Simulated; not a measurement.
Results of a calculation; reference values are marked as such.
Te I, 52 electrons, occupied as [Kr] 4d8 5s2 5p6 (not the ground configuration). Level of theory: Dirac Kohn-Sham, BP86, spin-unpolarised, spherical densities, point nucleus; open shells are shared between the two j in proportion to 2j + 1 (a radial shooting solver on a logarithmic mesh with Libxc functionals).

Normalised radial functions P(r) = r R(r) (large component), r in bohr:

r           4d3/2    4d5/2    5p1/2
0.001291   0.0000   0.0000   0.0014
0.001491   0.0000   0.0000   0.0017
0.001722   0.0000   0.0000   0.0020
0.001988   0.0000   0.0000   0.0024
0.002278   0.0000   0.0000   0.0029
0.002631   0.0001   0.0000   0.0036
0.003039   0.0001   0.0001   0.0044
0.003509   0.0001   0.0001   0.0054
0.004053   0.0002   0.0001   0.0067
0.00468    0.0003   0.0002   0.0083
0.005405   0.0004   0.0003   0.0103
0.006242   0.0006   0.0004   0.0128
0.007209   0.0008   0.0006   0.0159
0.008326   0.0012   0.0010   0.0197
0.009539   0.0018   0.0014   0.0242
0.01102    0.0026   0.0021   0.0299
0.01272    0.0037   0.0032   0.0369
0.01469    0.0055   0.0047   0.0452
0.01697    0.0079   0.0069   0.0551
0.0196     0.0115   0.0102   0.0666
0.02263    0.0166   0.0149   0.0798
0.02614    0.0237   0.0216   0.0943
0.03019    0.0338   0.0310   0.1098
0.03486    0.0476   0.0441   0.1256
0.04026    0.0664   0.0620   0.1403
0.04613    0.0900   0.0846   0.1517
0.05327    0.1224   0.1160   0.1590
0.06152    0.1640   0.1563   0.1589
0.07105    0.2156   0.2067   0.1484
0.08205    0.2775   0.2675   0.1250
0.09476    0.3484   0.3376   0.0869
0.1094     0.4251   0.4140   0.0341
0.1264     0.5014   0.4908  -0.0306
0.146      0.5683   0.5592  -0.1011
0.1686     0.6136   0.6071  -0.1675
0.1931     0.6237   0.6208  -0.2153
0.223      0.5858   0.5878  -0.2370
0.2576     0.4864   0.4941  -0.2180
0.2975     0.3200   0.3335  -0.1528
0.3436     0.0908   0.1096  -0.0456
0.3968    -0.1848  -0.1623   0.0880
0.4582    -0.4788  -0.4550   0.2220
0.5292    -0.7555  -0.7331   0.3249
0.6112    -0.9773  -0.9589   0.3666
0.7058    -1.1121  -1.0999   0.3274
0.8151    -1.1438  -1.1387   0.2050
0.9339    -1.0826  -1.0840   0.0285
1.079     -0.9424  -0.9493  -0.1921
1.246     -0.7570  -0.7672  -0.4095
1.439     -0.5612  -0.5726  -0.5886
1.661     -0.3833  -0.3939  -0.7044
1.919     -0.2397  -0.2483  -0.7458
2.216     -0.1362  -0.1424  -0.7163
2.559     -0.0697  -0.0736  -0.6323
2.955     -0.0317  -0.0339  -0.5160
3.413     -0.0127  -0.0137  -0.3901
3.91      -0.0047  -0.0051  -0.2785
4.516     -0.0014  -0.0015  -0.1793
5.215     -0.0003  -0.0004  -0.1050
6.023     -0.0001  -0.0001  -0.0556
6.956     0.0000  0.0000  -0.0266
8.033     0.0000  0.0000  -0.0113

4d3/2: eigenvalue -55.031 eV, 1 radial node at r = 0.361 bohr, <r> = 0.926 bohr, 90 % of the charge inside 1.41 bohr. 4d5/2: eigenvalue -53.432 eV, 1 radial node at r = 0.365 bohr, <r> = 0.937 bohr, 90 % of the charge inside 1.42 bohr. 5p1/2: eigenvalue -8.897 eV, 3 radial nodes at r = 0.118, 0.362, 0.952 bohr, <r> = 2.31 bohr, 90 % of the charge inside 3.46 bohr.

Run time: the run behind this needed 0.1 s of wall time on one thread (processor not recorded).
